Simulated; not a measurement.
Relaxation of [disulfane]+ (intended: bonds S1–S2, S1–H3, S2–H4; torsions set: H3-S1-S2-H4 = 0 deg; pre-relaxed with frozen-core MP2/def2-TZVP). Method: frozen-core CCSD(T)/def2-TZVP, unrestricted as run.

Input:
```yaml
crystal:
  periodic: [false, false, false]
  atoms:
    - { symbol: S, position_ang: [-0.65158, 0.441918, 0.909151] }
    - { symbol: S, position_ang: [1.112797, 0.454935, -0.035488] }
    - { symbol: H, position_ang: [-1.285157, -0.456256, 0.127745] }
    - { symbol: H, position_ang: [0.82404, -0.440697, -1.001509] }
basis:
  gaussian: { orbitals: def2-TZVP }
correlation:
  method: ccsd_t
scf:
  omitted_lower_state_checks: [cluster_reference, increment]
total_charge: 1
magnetization:
  spin_polarized: true
  initial_magnetization: 1
relax:
  f_tol: 0.004
  max_steps: 150
  escape_saddle: false
```

Output:

```
[...]
perturbative tasks: 2832 of 4704
perturbative tasks: 3068 of 4704
perturbative tasks: 3304 of 4704
perturbative tasks: 3540 of 4704
perturbative tasks: 3776 of 4704
perturbative tasks: 4012 of 4704
perturbative tasks: 4248 of 4704
perturbative tasks: 4484 of 4704
perturbative correction -0.48104194 eV, -0.0176779653 hartree
the calculation of the forces begins
relax step   2: F+E_penalty+E_count = -21668.93046078 eV  Δ(F+E_penalty+E_count) = -1.636e-3 eV  max|allowed force component| = 4.443e-2 eV/Å  Δτ_max = 0.0170 Å  (37 SCF iters, accepted)
these checks for a lower state are left out or cut short: starts, cluster_reference, orbital_swaps, neighbouring_geometries, increment
integrals: 0.11 GiB planned
603 factors; integrals over basis functions are off by at most 3.0e-4 eV
mean field: 0.20 GiB planned
mean field evaluation 32: about -21658.6621 eV, gradient 2.4e-1 eV
mean field -21658.66243042 eV, -795.9411635492 hartree, gradient 1.9e-6 eV, S^2 0.782109; 0 other end points of the search recorded, 0 dependent functions left out
10 core orbitals not correlated
reference -21658.66243042 eV, -795.9411635492 hartree; 7, 6 occupied and 69, 70 virtual orbitals, 603 factors
densities: 0.59 GiB planned
second order -8.71489272 eV of doubles, -0.00000000 eV of singles
coupled cluster: 0.40 GiB planned
cycle   1  -9.41420879 eV  change   -7.0e-1 eV  update   7.7e-2  0.08 s
cycle   2  -9.74643201 eV  change   -3.3e-1 eV  update   2.6e-2  0.08 s
cycle   3  -9.78993746 eV  change   -4.4e-2 eV  update   9.7e-3  0.07 s
cycle   4  -9.78767538 eV  change    2.3e-3 eV  update   2.8e-3  0.08 s
cycle   5  -9.78714852 eV  change    5.3e-4 eV  update   8.6e-4  0.08 s
cycle   6  -9.78696688 eV  change    1.8e-4 eV  update   3.3e-4  0.08 s
cycle   7  -9.78703886 eV  change   -7.2e-5 eV  update   1.1e-4  0.08 s
cycle   8  -9.78705866 eV  change   -2.0e-5 eV  update   3.0e-5  0.08 s
cycle   9  -9.78705091 eV  change    7.7e-6 eV  update   1.1e-5  0.07 s
cycle  10  -9.78705123 eV  change   -3.2e-7 eV  update   2.6e-6  0.08 s
cycle  11  -9.78705199 eV  change   -7.6e-7 eV  update   8.9e-7  0.07 s
cycle  12  -9.78705166 eV  change    3.3e-7 eV  update   2.9e-7  0.07 s
perturbative tasks: 0 of 4704
perturbative tasks: 236 of 4704
perturbative tasks: 472 of 4704
perturbative tasks: 708 of 4704
perturbative tasks: 944 of 4704
perturbative tasks: 1180 of 4704
perturbative tasks: 1416 of 4704
perturbative tasks: 1652 of 4704
perturbative tasks: 1888 of 4704
perturbative tasks: 2124 of 4704
perturbative tasks: 2360 of 4704
perturbative tasks: 2596 of 4704
perturbative tasks: 2832 of 4704
perturbative tasks: 3068 of 4704
perturbative tasks: 3304 of 4704
perturbative tasks: 3540 of 4704
perturbative tasks: 3776 of 4704
perturbative tasks: 4012 of 4704
perturbative tasks: 4248 of 4704
perturbative tasks: 4484 of 4704
perturbative correction -0.48132768 eV, -0.0176884659 hartree
the calculation of the forces begins
relax step   3: F+E_penalty+E_count = -21668.93080975 eV  Δ(F+E_penalty+E_count) = -3.490e-4 eV  max|allowed force component| = 1.246e-2 eV/Å  Δτ_max = 0.0113 Å  (39 SCF iters, accepted)
these checks for a lower state are left out or cut short: starts, cluster_reference, orbital_swaps, neighbouring_geometries, increment
integrals: 0.11 GiB planned
603 factors; integrals over basis functions are off by at most 3.0e-4 eV
mean field: 0.20 GiB planned
mean field -21658.66310349 eV, -795.9411882842 hartree, gradient 2.5e-6 eV, S^2 0.782108; 0 other end points of the search recorded, 0 dependent functions left out
10 core orbitals not correlated
reference -21658.66310349 eV, -795.9411882842 hartree; 7, 6 occupied and 69, 70 virtual orbitals, 603 factors
densities: 0.59 GiB planned
second order -8.71430962 eV of doubles, -0.00000000 eV of singles
coupled cluster: 0.40 GiB planned
cycle   1  -9.41375268 eV  change   -7.0e-1 eV  update   7.7e-2  0.08 s
cycle   2  -9.74593556 eV  change   -3.3e-1 eV  update   2.6e-2  0.07 s
cycle   3  -9.78940825 eV  change   -4.3e-2 eV  update   9.7e-3  0.07 s
cycle   4  -9.78714436 eV  change    2.3e-3 eV  update   2.8e-3  0.08 s
cycle   5  -9.78661766 eV  change    5.3e-4 eV  update   8.6e-4  0.07 s
cycle   6  -9.78643590 eV  change    1.8e-4 eV  update   3.2e-4  0.09 s
cycle   7  -9.78650842 eV  change   -7.3e-5 eV  update   1.1e-4  0.08 s
cycle   8  -9.78652805 eV  change   -2.0e-5 eV  update   3.0e-5  0.07 s
cycle   9  -9.78652026 eV  change    7.8e-6 eV  update   1.1e-5  0.08 s
cycle  10  -9.78652064 eV  change   -3.8e-7 eV  update   2.6e-6  0.08 s
cycle  11  -9.78652133 eV  change   -6.9e-7 eV  update   8.8e-7  0.09 s
cycle  12  -9.78652097 eV  change    3.6e-7 eV  update   2.9e-7  0.08 s
perturbative tasks: 0 of 4704
perturbative tasks: 236 of 4704
perturbative tasks: 472 of 4704
perturbative tasks: 708 of 4704
perturbative tasks: 944 of 4704
perturbative tasks: 1180 of 4704
perturbative tasks: 1416 of 4704
perturbative tasks: 1652 of 4704
perturbative tasks: 1888 of 4704
perturbative tasks: 2124 of 4704
perturbative tasks: 2360 of 4704
perturbative tasks: 2596 of 4704
perturbative tasks: 2832 of 4704
perturbative tasks: 3068 of 4704
perturbative tasks: 3304 of 4704
perturbative tasks: 3540 of 4704
perturbative tasks: 3776 of 4704
perturbative tasks: 4012 of 4704
perturbative tasks: 4248 of 4704
perturbative tasks: 4484 of 4704
perturbative correction -0.48119653 eV, -0.0176836464 hartree
the calculation of the forces begins
relax step   4: F+E_penalty+E_count = -21668.93082099 eV  Δ(F+E_penalty+E_count) = -1.124e-5 eV  max|allowed force component| = 3.661e-3 eV/Å  Δτ_max = 0.0015 Å  (32 SCF iters, accepted)
these checks for a lower state are left out or cut short: cluster_reference, increment
integrals: 0.11 GiB planned
603 factors; integrals over basis functions are off by at most 3.0e-4 eV
mean field: 0.20 GiB planned
mean field evaluation 64: about -21658.3449 eV, gradient 2.3e0 eV
mean field -21658.66310349 eV, -795.9411882842 hartree, gradient 2.5e-6 eV, S^2 0.782108; 3 other end points of the search recorded, 0 dependent functions left out
10 core orbitals not correlated
reference -21658.66310349 eV, -795.9411882842 hartree; 7, 6 occupied and 69, 70 virtual orbitals, 603 factors
densities: 0.59 GiB planned
second order -8.71430962 eV of doubles, -0.00000000 eV of singles
coupled cluster: 0.40 GiB planned
cycle   1  -9.41375268 eV  change   -7.0e-1 eV  update   7.7e-2  0.08 s
cycle   2  -9.74593556 eV  change   -3.3e-1 eV  update   2.6e-2  0.07 s
cycle   3  -9.78940825 eV  change   -4.3e-2 eV  update   9.7e-3  0.07 s
cycle   4  -9.78714436 eV  change    2.3e-3 eV  update   2.8e-3  0.07 s
cycle   5  -9.78661766 eV  change    5.3e-4 eV  update   8.6e-4  0.08 s
cycle   6  -9.78643590 eV  change    1.8e-4 eV  update   3.2e-4  0.08 s
cycle   7  -9.78650842 eV  change   -7.3e-5 eV  update   1.1e-4  0.09 s
cycle   8  -9.78652805 eV  change   -2.0e-5 eV  update   3.0e-5  0.08 s
cycle   9  -9.78652027 eV  change    7.8e-6 eV  update   1.1e-5  0.08 s
cycle  10  -9.78652066 eV  change   -3.9e-7 eV  update   2.6e-6  0.07 s
cycle  11  -9.78652132 eV  change   -6.6e-7 eV  update   8.8e-7  0.08 s
cycle  12  -9.78652099 eV  change    3.3e-7 eV  update   2.9e-7  0.08 s
perturbative tasks: 0 of 4704
perturbative tasks: 236 of 4704
perturbative tasks: 472 of 4704
perturbative tasks: 708 of 4704
perturbative tasks: 944 of 4704
perturbative tasks: 1180 of 4704
perturbative tasks: 1416 of 4704
perturbative tasks: 1652 of 4704
perturbative tasks: 1888 of 4704
perturbative tasks: 2124 of 4704
perturbative tasks: 2360 of 4704
perturbative tasks: 2596 of 4704
perturbative tasks: 2832 of 4704
perturbative tasks: 3068 of 4704
perturbative tasks: 3304 of 4704
perturbative tasks: 3540 of 4704
perturbative tasks: 3776 of 4704
perturbative tasks: 4012 of 4704
perturbative tasks: 4248 of 4704
perturbative tasks: 4484 of 4704
perturbative correction -0.48119654 eV, -0.0176836465 hartree
the calculation of the forces begins
Total energy: -21668.93082102 eV, -796.3185199435 hartree
Atom 0 at    -0.656154     0.443254     0.913317 Å, force     0.003661     0.002084     0.000619 eV/Å
Atom 1 at     1.118785     0.456348    -0.036976 Å, force    -0.001538     0.002045     0.003403 eV/Å
Atom 2 at    -1.292297    -0.457678     0.129851 Å, force    -0.001873    -0.002071    -0.001577 eV/Å
Atom 3 at     0.829767    -0.442024    -1.006293 Å, force    -0.000250    -0.002059    -0.002446 eV/Å
Dipole moment:    -0.152324    -0.296249    -0.288589 e Å
Checks for a lower state left out: cluster_reference, increment
```

Vibrations at the relaxed geometry, end of the output:

```
perturbative tasks: 1888 of 4704
perturbative tasks: 2124 of 4704
perturbative tasks: 2360 of 4704
perturbative tasks: 2596 of 4704
perturbative tasks: 2832 of 4704
perturbative tasks: 3068 of 4704
perturbative tasks: 3304 of 4704
perturbative tasks: 3540 of 4704
perturbative tasks: 3776 of 4704
perturbative tasks: 4012 of 4704
perturbative tasks: 4248 of 4704
perturbative tasks: 4484 of 4704
perturbative correction -0.48125666 eV, -0.0176858559 hartree
the calculation of the forces begins
Total energy: -21668.93082113 eV, -796.3185199476 hartree
Atom 0 at    -0.656154     0.443254     0.913317 Å, force     0.003660     0.002084     0.000620 eV/Å
Atom 1 at     1.118785     0.456349    -0.036976 Å, force    -0.001537     0.002045     0.003402 eV/Å
Atom 2 at    -1.292297    -0.457678     0.129851 Å, force    -0.001873    -0.002071    -0.001577 eV/Å
Atom 3 at     0.829767    -0.442024    -1.006293 Å, force    -0.000250    -0.002059    -0.002446 eV/Å
Dipole moment:    -0.152324    -0.296249    -0.288589 e Å
Vibrations: 388.09 583.26 845.32 933.83 2632.55 2651.73 cm⁻¹, zero-point energy 0.498093 eV
Checks for a lower state left out: cluster_reference, increment
```

Outcome: the intended bonds are there; minimum. Another start of this set ends 3.14 kcal/mol lower at this level (same bonds; that end against this one: another conformation, H–S–S–H torsions 180° against 0°; C2h). <S²> of the reference = 0.78. Bonds are judged by distance (1.2 times the sum of covalent radii, 1.32 for bridging hydrogen, 1.5 where pieces are held stiffly; atoms across a flat four-ring of two O, N, S or halogen bridges, and doubly bridged s-block atoms, are not joined).
